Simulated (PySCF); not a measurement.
Isomers of CH9FOSi3, one GFN2-xTB conformer each. Single-point energies are computed at PBE0/pcSseg-1 (PySCF, gas phase, no added dispersion term), electronic only.

```
                 SMILES  GFN2-xTB relative energy (kcal/mol)
CO[SiH2][Si@H](F)[SiH3]                                 48.5
  FC[SiH2]O[SiH2][SiH3]                                 46.8
C[SiH2]O[Si@H](F)[SiH3]                                  0.0
```

Conformers: `[CH3:1][O:2][SiH2:3][Si@H:4]([F:5])[SiH3:6]` with C1–O2–Si3–Si4 54°, O2–Si3–Si4–F5 -83°; `[F:1][CH2:2][SiH2:3][O:4][SiH2:5][SiH3:6]` with F1–C2–Si3–O4 -56°, C2–Si3–O4–Si5 29°, Si3–O4–Si5–Si6 67°; `[CH3:1][SiH2:2][O:3][Si@H:4]([F:5])[SiH3:6]` with C1–Si2–O3–Si4 45°, Si2–O3–Si4–F5 71°.

Task: What does PBE0/pcSseg-1 give for the same structures?

Result: 
```
                 SMILES  PBE0/pcSseg-1 E (Eh)  PBE0/pcSseg-1 (kcal/mol)  GFN2-xTB (kcal/mol)  point group
C[SiH2]O[Si@H](F)[SiH3]           -1086.55611                       0.0                  0.0           C1
CO[SiH2][Si@H](F)[SiH3]           -1086.47366                      51.7                 48.5           C1
  FC[SiH2]O[SiH2][SiH3]           -1086.46325                      58.3                 46.8           C1
```

Both levels put the same isomer lowest; measured from each level's own lowest isomer, the values differ by up to 11.5 kcal/mol (FC[SiH2]O[SiH2][SiH3]: 46.8 against 58.3). As drawn, the lowest has an Si–F bond, which the highest lacks.

Task: Which frontier levels, dipoles and rotational constants go with these structures?

Result: 
```tsv
SMILES	HOMO (eV, PBE0/pcSseg-1)	LUMO (eV)	dipole (D)	A, B, C (MHz)
C[SiH2]O[Si@H](F)[SiH3]	-8.25	-0.41	1.99	2304, 1171, 870.2
CO[SiH2][Si@H](F)[SiH3]	-7.73	-1.29	0.54	3468, 856.2, 745.6
FC[SiH2]O[SiH2][SiH3]	-8.11	-0.50	1.30	2537, 990.8, 846.7
```

Timing: 3 timed runs behind this (PBE0/pcSseg-1 NMR shielding; inputs of 15 atoms) took 15 to 38 s of wall time each, on one thread of Arm Neoverse N1 (where recorded). Some hosts were shared with other jobs.
